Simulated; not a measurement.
Reaction (formal exchange of groups at the Se–Si bond): `O[Si]1([SeH])CN1` + `C#CN` → `NC#C[SeH]` + `O[SiH]1CN1`

Computed with an electronic-structure code on PBE0-D4/def2-TZVP structures; ΔE is electronic, products minus reactants. CBS: MP2 limit from def2 TZ/QZ plus the TZ coupled-cluster correction, frozen cores. This one scheme is used for every species. DFT in def2-TZVPP. B3LYP here is the variant with VWN-RPA as its local correlation; programs differ in this. For Se outer-core shells are correlated without core-valence functions, which leaves a few kJ/mol of doubt a bond. Scalar relativity is left out up to krypton. One conformer a species, not always the lowest.

```
             level  ΔE (kJ/mol)  difference from CCSD(T)/CBS
            PBE-D4         86.7                        -12.2
         r2SCAN-D4         91.6                         -7.3
           PBE0-D4         91.3                         -7.6
          B3LYP-D4         89.8                         -9.1
           ωB97X-V         90.9                         -8.0
           ωB97M-V         94.6                         -4.3
            B2PLYP         88.0                        -10.9
               PBE         83.1                        -15.8
            r2SCAN         90.8                         -8.1
              PBE0         88.0                        -10.9
             B3LYP         83.8                        -15.1
     HF/def2-TZVPP         91.5                         -7.4
    MP2/def2-TZVPP         93.4                         -5.5
SCS-MP2/def2-TZVPP         89.7                         -9.2
   CCSD/def2-TZVPP         92.3                         -6.6
CCSD(T)/def2-TZVPP         92.1                         -6.8
     HF/def2-QZVPP         90.8                         -8.1
    MP2/def2-QZVPP         97.1                         -1.8
SCS-MP2/def2-QZVPP         93.1                         -5.8
      HF/CBS(def2)         90.7                         -8.2
     MP2/CBS(def2)        100.2                          1.3
    CCSD/CBS(def2)         99.1                          0.2
       CCSD(T)/CBS         98.9                            0
```

Largest T1 diagnostic among the species: 0.012.

From PBE to PBE0 (25 % exact exchange), in def2-TZVPP and without D4, ΔE moves by +4.9 kJ/mol. The D4 term adds +6.0 kJ/mol with B3LYP and +3.3 kJ/mol with PBE0; it sums over pairs of atoms, weighted by their polarisabilities, and B3LYP, whose exchange is more repulsive, gets the larger term.

CCSD(T)/CBS has its own doubt, a few kJ/mol and more with outer-core shells, so smaller differences from it don't rank the levels.

Wall times of runs on species here (6 to 10 atoms): PBE-D4/def2-TZVPP single point (4 runs), 0.6 to 2.9 s each on 2 to 4 threads; B3LYP-D4/def2-TZVPP single point (4 runs), 0.75 to 6.5 s each on 2 to 4 threads; wB97X-V/def2-TZVPP single point (4 runs), 1.6 to 10 s each on 2 to 4 threads; MP2/def2-QZVPP single point (3 runs), 15 to 29 s each on 2 to 4 threads; CCSD(T)/def2-TZVPP single point (4 runs), 3.3 s to 4.5 min each on 2 to 4 threads; CCSD(T)/def2-QZVPP single point, 2.9 min on 2 threads. They ran on various AMD EPYC and Arm Neoverse processors (where recorded). Some hosts were shared, so the times are rough. The program was a development build.
